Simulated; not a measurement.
Reactions of `[CH3][AlH][CH2]Br`.

Gas-phase electronic energies from the program, PBE0-D4/def2-TZVP geometries. CCSD(T)/CBS adds triple-zeta CCSD(T) − MP2 to the extrapolated MP2 energy (def2 sets, frozen cores). This one scheme is used for every species. For Br outer-core shells are correlated without core-valence functions, which leaves a few kJ/mol of doubt a bond. Scalar relativity is left out up to krypton. One conformer a species, not always the lowest.

Question: Order these by ΔE at CCSD(T)/CBS, lowest first. (Best estimate.)
A. `[CH3][AlH][CH2]Br` + HCl → `[CH3][AlH][Cl]` + `CBr`
B. `[CH3][AlH][CH2]Br` + `CBr` → `BrCCBr` + `[CH3][AlH2]`
C. `[CH3][AlH][CH2]Br` + `O=CO[SiH2][SiH3]` → `[CH3][AlH][O][SiH2][SiH3]` + `O=CCBr`
D. `[CH3][AlH][CH2]Br` → `[AlH2][CH2]CBr`

Answer: A (-173.5 kJ/mol), C (-121.9 kJ/mol), B (+29.9 kJ/mol), D (+45.3 kJ/mol).

Largest T1 diagnostic: 0.016, for `O=CO[SiH2][SiH3]`.

Wall times of runs on species here: PBE0-D4/def2-TZVP vibrational analysis (6 runs), 1.5 s to 2.7 min each. They ran on 2 to 4 threads of Arm Neoverse V1 or Intel Xeon Platinum 8488C (where recorded). Some shared hosts; development build.
